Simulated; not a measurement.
Reaction (substitution at a C–C bond): `CCCC(C)=O` + `[OH][Ge]([F])([F])[F]` → `CC(=O)[O][Ge]([F])([F])[F]` + propane

Isolated molecules relaxed with PBE0-D4/def2-TZVP; ΔE leaves out vibrations. CBS: MP2 limit from def2 TZ/QZ plus the TZ coupled-cluster correction, frozen cores. DFT in def2-TZVPP. B3LYP here is the variant with VWN-RPA as its local correlation; programs differ in this. For Ge outer-core shells are correlated without core-valence functions, which leaves a few kJ/mol of doubt a bond. Scalar relativity is left out up to krypton. One conformer a species, not always the lowest. Close contacts that the SMILES don't draw, and that count in the energies: Ge···O 2.15 Å in `CC(=O)[O][Ge]([F])([F])[F]`.

```
             level  ΔE (kJ/mol)  difference from CCSD(T)/CBS
            PBE-D4        -51.3                        -16.1
         r2SCAN-D4        -56.1                        -20.9
           PBE0-D4        -47.0                        -11.8
           ωB97X-V        -46.0                        -10.8
            B2PLYP        -43.6                         -8.4
            r2SCAN        -57.0                        -21.8
              PBE0        -49.0                        -13.8
             B3LYP        -44.2                         -9.0
     HF/def2-TZVPP        -35.2                          0.0
SCS-MP2/def2-TZVPP        -36.5                         -1.3
   CCSD/def2-TZVPP        -37.0                         -1.8
CCSD(T)/def2-TZVPP        -41.0                         -5.8
     HF/def2-QZVPP        -33.9                          1.3
    MP2/def2-QZVPP        -34.6                          0.6
      HF/CBS(def2)        -33.8                          1.4
    CCSD/CBS(def2)        -31.1                          4.1
       CCSD(T)/CBS        -35.2                            0
```

Largest T1 diagnostic among the species: 0.014.

In def2-TZVPP, CCSD(T) changes the Hartree–Fock value by −5.9 kJ/mol (the triples alone add −4.0 kJ/mol) and MP2 changes it by −3.2 kJ/mol. From PBE to PBE0 (25 % exact exchange), in def2-TZVPP and without D4, ΔE moves by +4.4 kJ/mol.

CCSD(T)/CBS has its own doubt, a few kJ/mol and more with outer-core shells, so smaller differences from it don't rank the levels.

Wall-clock times of runs on species here (6 to 16 atoms): PBE0-D4/def2-TZVPP single point (4 runs), 1.8 to 7 s each on 2 to 4 threads, plus one NVIDIA H100 GPU for 2 of the runs; r2SCAN-D4/def2-TZVPP single point (4 runs), 2.9 to 7 s each on 2 to 4 threads, plus one NVIDIA H100 GPU for 2 of the runs; PBE0-D4/def2-TZVP relaxation (4 runs), 12 to 41 s each on 2 to 4 threads, plus one NVIDIA H100 GPU for 2 of the runs; PBE0-D4/def2-TZVP vibrational analysis (3 runs), 59 s to 2.4 min each on 2 to 4 threads, plus one NVIDIA H100 GPU for one of the runs. They ran on AMD EPYC 7R13 or Arm Neoverse V1 (where recorded). Some hosts and some GPUs were shared, and the program was a development build.
